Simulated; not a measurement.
```yaml
crystal:
  periodic: [false, false, false]
  atoms:
    - {symbol: C, position_ang: [-1.554087, 0.232157, 0.248275]}
    - {symbol: Si, position_ang: [0.094332, 0.272954, -0.578624]}
    - {symbol: C, position_ang: [1.475924, -0.525728, 0.346587]}
    - {symbol: F, position_ang: [-0.033453, -0.423448, -2.008845]}
    - {symbol: F, position_ang: [0.483984, 1.793242, -0.867981]}
    - {symbol: H, position_ang: [-1.518237, 0.743491, 1.213208]}
    - {symbol: H, position_ang: [-1.877951, -0.797131, 0.420096]}
    - {symbol: H, position_ang: [-2.305862, 0.726571, -0.371158]}
    - {symbol: H, position_ang: [1.626032, -0.042919, 1.315198]}
    - {symbol: H, position_ang: [2.408089, -0.452575, -0.218238]}
    - {symbol: H, position_ang: [1.266430, -1.583614, 0.522181]}
basis:
  gaussian: {orbitals: cc-pVDZ}
hamiltonian: {xc: {name: HF}}
correlation: {method: mp2, frozen_orbitals: {C: 9}}
```

```sh
$ dft run in.yaml --threads 4 --pin off --events-out ev --progress --plain --max-ram 10444MiB
```

Shortened log:

```
Functional definition: HF
Error: "frozen_orbitals" has no count for Si
```

**Question.** What is wrong with this run?

**Answer.** Frozen orbitals are typed for one element alone, and the program wants a count for each. The program refused the input.
